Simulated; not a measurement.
Results of a calculation; reference values are marked as such.
The einsteinium ion Es47+, configuration [Kr] 4d10 4f6. Code: a radial shooting solver on a logarithmic mesh with Libxc functionals. Model: Dirac Kohn-Sham, PBE, spin-unpolarised, spherical densities, finite nucleus; open shells fill j = l - 1/2 first; Fermi nuclear charge, rms radius 5.85 fm (estimated from 0.836 A^(1/3) + 0.57 fm).

Radial electron density D(r) = 4 pi r^2 rho(r):

```
   r/bohr * D(r) (the largest magnitude, 195, reaches the edge; | marks zero)
 0.000647 |     *
0.0007295 |      *
0.0008225 |       *
0.0009274 |        *
 0.001046 |         *
 0.001179 |           *
 0.001329 |             *
 0.001499 |               *
  0.00169 |                 *
 0.001905 |                   *
 0.002148 |                      *
 0.002422 |                        *
 0.002731 |                           *
 0.003079 |                              *
 0.003472 |                                 *
 0.003914 |                                    *
 0.004413 |                                      *
 0.004976 |                                        *
  0.00561 |                                          *
 0.006326 |                                            *
 0.007132 |                                            *
 0.008042 |                                            *
 0.009067 |                                            *
  0.01022 |                                           *
  0.01153 |                                         *
    0.013 |                                        *
  0.01465 |                                       *
  0.01652 |                                      *
  0.01863 |                                       *
    0.021 |                                         *
  0.02349 |                                           *
  0.02649 |                                               *
  0.02986 |                                                  *
  0.03367 |                                                     *
  0.03796 |                                                      *
   0.0428 |                                                     *
  0.04826 |                                                  *
  0.05441 |                                               *
  0.06135 |                                            *
  0.06917 |                                            *
  0.07799 |                                              *
  0.08794 |                                                 *
  0.09915 |                                                    *
   0.1118 |                                                    *
    0.126 |                                               *
   0.1421 |                                        *
   0.1602 |                                 *
   0.1807 |                            *
   0.2037 |                            *
   0.2297 |                             *
    0.259 |                               *
    0.292 |                             *
   0.3292 |                        *
   0.3712 |                *
   0.4185 |         *
   0.4718 |    *
    0.532 | *
   0.5998 |*
   0.6763 *
   0.7625 *
   0.8597 *
   0.9694 *
```

D(r) has 4 maxima, at r = 0.00760, 0.0380, 0.105, 0.261 bohr, and minima at 0.0163, 0.0670, 0.197 bohr, inside which lie 2.11, 10.87, 30.23 electrons.

Run time: the run behind this took 0.12 s on one thread (processor not recorded).
